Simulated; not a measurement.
Spin states of [AlF2]+ ([F][Al+][F]). Each multiplicity (1, 3) was relaxed separately from this start (or a copy with other small noise):

```xyz
3

Al     0.0288     0.0256    -0.0246
F     -0.1772     1.2048    -1.0360
F      0.1484    -1.2304     1.0606
```

Charge 1. Energies are electronic, without zero-point terms. Only these multiplicities were tried. The multiplicity alone is fixed; the spatial state is the one that the search reached.

**Question.** Which multiplicity is lowest with r2SCANh/def2-TZVP (unrestricted), and by how much?

**Answer.** Singlet < triplet. The singlet lies lowest; the triplet follows 100.3 kcal/mol above it.

| state | ΔE (kcal/mol) | <S²> | point group | bonding | Hessian |
|---|---|---|---|---|---|
| singlet | 0.0 | 0.00 | D∞h | same bonds, linear | minimum |
| triplet | 100.3 | 2.01 | C2v | same bonds, bent, 71°, with the ligands F···F only 2.01 Å apart | minimum |

- singlet: distances Al1–F2 1.585 Å, Al1–F3 1.585 Å; angles at Al1 180°.
- triplet: distances Al1–F2 1.730 Å, Al1–F3 1.729 Å; angles at Al1 71°.
